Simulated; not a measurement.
Relaxation path of [tetrasilane]+ (intended: bonds 10 H–Si, 3 Si–Si) (every atom displaced at random, sigma 0.20 A). Calculation: PBE0/def2-TZVP, unrestricted.

```xyz
14

Si     2.0989    -0.9802     0.6400
Si     1.2880     1.1082     0.0356
Si    -0.7850     0.8435    -0.9969
Si    -2.4608    -0.0104    -0.4175
H      3.5504    -1.0047     1.7736
H      0.9340    -1.7610     1.7769
H      2.4968    -1.6788    -0.1003
H      1.9527     1.8764    -0.2371
H      0.6804     2.0499     1.3228
H     -0.3118     0.3618    -2.1721
H     -1.2549     2.3803    -1.5021
H     -2.8217    -0.3288     1.2864
H     -3.5744    -0.7812    -1.1542
H     -1.7926    -2.0749    -0.2550
```
Charge +1, spin multiplicity 2.

Energy above the end point at the optimiser's evaluations (trial steps that it rejected included):

(evaluation, kcal/mol): (1, 297.47); (4, 35.21); (7, 10.56); (10, 6.75); (14, 5.83); (17, 5.40); (20, 5.38); (23, 5.36); (26, 5.35); (29, 5.35); (33, 5.34); (36, 5.30); (39, 5.17); (42, 4.76); (45, 3.94); (48, 2.33); (52, 0.67); (55, 0.09); (58, 0.00); (61, 0.00)

Distances along the way (Å):

```
evaluation  Si4–H14  Si3–Si4  Si2–H8
----------  -------  -------  ------
1              2.18     1.97    1.05
13             1.48     2.35    1.48
25             1.48     2.35    1.48
37             1.48     2.36    1.48
49             1.48     2.40    1.49
61             1.48     2.41    1.48
```

Outcome: the intended bonds are there; minimum (C2). On the way the run lingered on a plateau 5.47 kcal/mol above its end. <S²> = 0.76.
